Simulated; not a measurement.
Reactions of `O[Si](O)(Cl)C[SiH2]Cl`.

Isolated molecules relaxed with PBE0-D4/def2-TZVP; ΔE leaves out vibrations. CCSD(T)/CBS adds triple-zeta CCSD(T) − MP2 to the extrapolated MP2 energy (def2 sets, frozen cores). This one scheme is used for every species, atoms too. DFT in def2-TZVPP. Open shells (•) are unrestricted, without spin–orbit coupling. Spin–orbit coupling would lower the free atoms: a little for C, Cl, O, Si. def2 core potentials past Kr. For In outer-core shells are correlated without core-valence functions, so the limit isn't a true one: a few kJ/mol of doubt a bond, and 10 to 20 or more in all where bonds break to atoms. One conformer a species, not always the lowest.

```csv
reaction,PBE0-D4 (kJ/mol),HF/CBS(def2) (kJ/mol),r2SCAN-D4 (kJ/mol),ωB97M-V (kJ/mol),CCSD(T)/CBS(def2) (kJ/mol)
`O[Si](O)(Cl)C[SiH2]Cl` + dichlorosilane → `O[Si](O)(Cl)[SiH](Cl)Cl` + `C[SiH2]Cl`,23,33,27,37,33
`O[Si](O)(Cl)C[SiH2]Cl` + `C[SiH2]O` → `O[Si](O)(O)Cl` + `C[SiH2]C[SiH2]Cl`,-7,-17,-8,-4,-6
`O[Si](O)(Cl)C[SiH2]Cl` → `[CH2][SiH2]Cl`• + `O[Si](O)Cl`•,410,297,390,432,427
2 `O[Si](O)(Cl)C[SiH2]Cl` → `O[Si](O)(Cl)C[Si](O)(O)Cl` + `Cl[SiH2]C[SiH2]Cl`,-2,-4,-4,-2,-2
`O[Si](O)(Cl)C[SiH2]Cl` + `F[SiH2]Cl` → `O[Si](O)(Cl)[SiH](F)Cl` + `C[SiH2]Cl`,30,37,34,44,41
`O[Si](O)(Cl)C[SiH2]Cl` + `[F][InH][Cl]` → `O[Si](O)(F)C[SiH2]Cl` + `[Cl][InH][Cl]`,-102,-129,-102,-104,-105
`O[Si](O)(Cl)C[SiH2]Cl` → C• + 2 Cl• + 6 H• + 2 O• + 2 Si•,4841,3584,4887,4894,4889
`O[Si](O)(Cl)C[SiH2]Cl` + `F[SiH2]N[SiH2]Cl` → `O[Si](O)(Cl)N[SiH2]Cl` + `F[SiH2]C[SiH2]Cl`,11,4,10,11,11
`O[Si](O)(Cl)C[SiH2]Cl` + H₂O → `O[Si](O)(O)Cl` + `C[SiH2]Cl`,-85,-126,-96,-91,-89
`O[Si](O)(Cl)C[SiH2]Cl` → `O[SiH](O)C[SiH](Cl)Cl`,11,11,11,10,10
```

Largest T1 diagnostic: 0.015, for `[F][InH][Cl]`.

Wall-clock times of runs on species here (3 to 15 atoms): PBE0-D4/def2-TZVPP single point (21 runs), 0.2 to 13 s each on 2 to 4 threads, plus one NVIDIA H100 GPU for 8 of the runs; PBE0-D4/def2-TZVP vibrational analysis (13 runs), 0.8 s to 2.2 min each on 2 to 4 threads, plus one NVIDIA H100 GPU for one of the runs. They ran on AMD EPYC 7R13 or Arm Neoverse V2 (where recorded). Some hosts and some GPUs were shared, and the program was a development build.
